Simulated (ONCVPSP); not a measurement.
## Building the ONCV potential for hydrogen (H) (LDA (Perdew-Wang 92), scalar-relativistic).

- Element: hydrogen (H)
- Generator: ONCVPSP 4.0.1
- Type: optimised norm-conserving Vanderbilt (ONCV)
- Functional: LDA (Perdew-Wang 92)
- Relativity: scalar-relativistic
- Frozen core: none
- Valence charge: 1
- Reference configuration: 1s1
- Partial waves: 1s: rc 1.25 bohr, ncon 4, nbas 7, qcut 5.6 1/bohr, 2 projectors, debl 2.4 Ha; p scattering state at 0.32 Ha: rc 0.95 bohr, ncon 4, nbas 7, qcut 9.1 1/bohr, 2 projectors, debl 3.8 Ha
- Local potential: polynomial inside 0.80 bohr (lpopt 5, dvloc0 -1 Ha)
- Core correction: none

All-electron outer shells of the reference configuration (LDA (PZ), scalar-relativistic, ld1.x):

| shell | level (eV) | outermost node (bohr) | outermost maximum (bohr) |
| --- | --- | --- | --- |
| 1s | -6.36 | – | 1.05 |

(1) Estimate the cutoffs (Ha) at which the residual kinetic energy of the hardest occupied pseudo-wave falls to 1 and 0.1 mHa per electron.

(2) What does a ghost test show?

Answers

(1) 13 Ha and 31 Ha.

(2) No bound ghost flagged; GHOST(+) flags only above 600 eV.

Run time: the ONCVPSP run behind this took 1.5 s of wall time on one thread (processor not recorded).
